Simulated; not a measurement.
Someone proposes this structure and relaxes it. H9Si4 (intended: SMILES [SiH2][SiH2][SiH2][SiH3]), flat 2D drawing taken as the geometry.

```xyz
13

Si    -3.7211    -0.0004     0.0000
Si    -1.4175    -0.0004     0.0000
Si     0.8861    -0.0004     0.0000
Si     3.1897    -0.0004     0.0000
H     -4.4562     1.2728     0.0000
H     -4.4534    -1.2687     0.0000
H     -1.4175    -1.4799     0.0000
H     -1.4175     1.4801     0.0000
H      0.8861     1.4730     0.0000
H      0.8861    -1.4742     0.0000
H      4.6558    -0.0004     0.0000
H      3.1897    -1.4661     0.0000
H      3.1897     1.4648     0.0000
```
Charge 0, spin multiplicity 2.

**Question.** Where does a relaxation with PBE/def2-TZVP, unrestricted as run take it?

**Answer.** After 8 energy evaluations the energy has fallen by 57.8 kJ/mol and the intended bonds are there. The end point (C2v): saddle of order 3, 1382i, 607i, 526i cm⁻¹. The lowest imaginary mode moves mainly H10, H9, H13, H12, H7. The symmetry of the start probably held the run here.
Followed downhill from there, the structure relaxes by a further 709.1 kJ/mol and now the bonds are those of the previous point (now against before: Si–Si 2.33/2.35/2.36 against 2.24/2.50/2.53 Å; sorted bond angles differing by up to 69°, perhaps another electronic state). The end point (Cs): minimum.

Final geometry:
```xyz
13

Si    -3.2753     0.0006     0.0089
Si    -1.1314     0.0001    -0.9030
Si     0.5395    -0.0002     0.7599
Si     2.7035    -0.0004    -0.1625
H     -3.5776     1.2232     0.8236
H     -3.5777    -1.2216     0.8242
H     -0.9672    -1.2137    -1.7672
H     -0.9666     1.2136    -1.7674
H      0.3594     1.2115     1.6245
H      0.3590    -1.2121     1.6243
H      3.7513    -0.0003     0.9075
H      2.8916    -1.2155    -1.0158
H      2.8915     1.2145    -1.0160
```

At the end point <S²> = 0.75. At the first point: <S²> is 1.75 against 0.75 for a pure state, so the energy is that of a mixture of spin states. So large a drop along so stiff a mode may mean that the electronic configuration changes on the way. Bonds are judged by distance (1.2 times the sum of covalent radii, 1.32 for bridging hydrogen, 1.5 where pieces are held stiffly; atoms across a flat four-ring of two O, N, S or halogen bridges, and doubly bridged s-block atoms, are not joined).
